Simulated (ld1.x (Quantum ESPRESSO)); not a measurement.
**Transferability test, TM potential for plutonium**

- Element: Pu (Z = 94)
- Generator: ld1.x (Quantum ESPRESSO) 7.5
- Type: norm-conserving Troullier–Martins (Kleinman–Bylander form)
- Functional: PBEsol
- Relativity: scalar-relativistic
- Frozen core: [Xe] 4f14 5d10
- Valence charge: 16
- Reference configuration: 5f5 6s2 6p6 6d1 7s2 7p0
- Partial waves: 6p (bound): rc 2.30 bohr; 6d (bound): rc 2.45 bohr; 5f (bound): rc 1.50 bohr; 6s (bound): rc 1.35 bohr
- Local potential: the s channel
- Core correction: none

Occupied shells without a wave of their own: 7s. They enter only through the test configuration that unscreens the potential.

Energies are relative to the spin-unpolarised reference configuration 5f5 6s2 6p6 6d1 7s2 7p0; without spin polarisation the order of configurations can differ from experiment.

```tsv
valence configuration	charge	ΔE all-electron (eV)	error AE − PS (meV)
5f6 6s2 6p6 6d0 7s2 7p0	0	-1.822	-65
5f6 6s2 6p6 6d0 7s1 7p0	+1	4.533	-151
5f6 6s2 6p6 6d0 7s0 7p0	+2	16.182	-288
5f6 6s2 6p6 6d0 7s1.5 7p0	+0.5	0.724	-103
5f6 6s1 6p6 6d0 7s2 7p0	+1	52.337	-150
5f6 6s2 6p6 6d1 7s0 7p0	+1	6.707	-184
5f6 6s2 6p6 6d0 7s1 7p1	0	1.221	-117
```

ld1.x printed “convergence not achieved” for 7 of the counted tests; their residual had stalled under 1e-8, short of the target of 1e-14. The 7s level has no wave, so the channel is fitted at the deeper level alone: the likely source of the large errors.

Time and hardware: the run behind this took 4.4 s of wall time on one thread (processor not recorded).
